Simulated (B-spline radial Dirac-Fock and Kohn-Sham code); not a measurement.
Calculated with a B-spline atomic structure program, using Dirac-Fock (average of configuration) total-energy differences with a finite nucleus, the Breit interaction including its frequency dependence, and self-energy and vacuum-polarisation corrections. Free atoms and ions in their tabulated ground configurations, energies from the vacuum level.

Task: Order these levels by binding energy, lowest first.
A. Bk⁵⁺ 4d5/2
B. Fm³⁺ 4d5/2
C. Ce⁷⁺ 3p1/2
D. Ag⁺ 3s
E. Fr⁷⁺ 4p3/2
F. Ce⁷⁺ 3d3/2

Result: D (737.1 eV), E (934.3 eV), A (978.2 eV), F (1014.1 eV), B (1042.5 eV), C (1387.3 eV).
